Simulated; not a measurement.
Correlation energies from several functionals, in hartree. Species: Rb [Kr] 5s1; Am [Rn] 5f7 7s2; Cs [Xe] 6s1; Sn3+ [Kr] 4d10 5s1; Sb36+ [Ne] 3s2 3p3. Method: non-relativistic Kohn-Sham, PBE, spin-polarised, spherical densities, point nucleus; computed with a radial shooting solver on a logarithmic mesh with Libxc functionals. Every spin shell is full or empty, so the densities are truly spherical. Functionals are evaluated on that one density, not self-consistently.

| functional | Rb | Am | Cs | Sn3+ | Sb36+ |
|---|---|---|---|---|---|
| PW92 | -3.3448 | -10.017 | -5.2580 | -4.6208 | -1.7639 |
| VWN5 | -3.3598 | -10.056 | -5.2803 | -4.6414 | -1.7703 |
| Wigner | -1.9277 | -5.0428 | -2.9019 | -2.5176 | -0.75432 |
| PBE | -1.7989 | -5.9723 | -2.9559 | -2.5678 | -0.65070 |
| PBEsol | -2.0551 | -6.6658 | -3.3409 | -2.9026 | -0.77927 |
| LYP | -1.7827 | -5.1573 | -2.7802 | -2.4350 | -0.75260 |
| PW91 | -1.9509 | -6.3962 | -3.1912 | -2.7775 | -0.78251 |
| OP (B88) | -1.7203 | -5.0639 | -2.6994 | -2.3730 | -0.72112 |
| TPSS | -1.8008 | -5.9702 | -2.9562 | -2.5684 | -0.65781 |
| revTPSS | -1.8280 | -6.0185 | -2.9918 | -2.5961 | -0.66600 |
| r2SCAN | -1.8132 | -6.0531 | -2.9715 | -2.5671 | -0.68002 |
| Tao-Mo | -1.7194 | -5.8558 | -2.8573 | -2.4821 | -0.60823 |

Time and hardware: 5 timed runs behind this needed 0.11 to 0.31 s of wall time each (median 0.2 s), on one thread (processor not recorded).
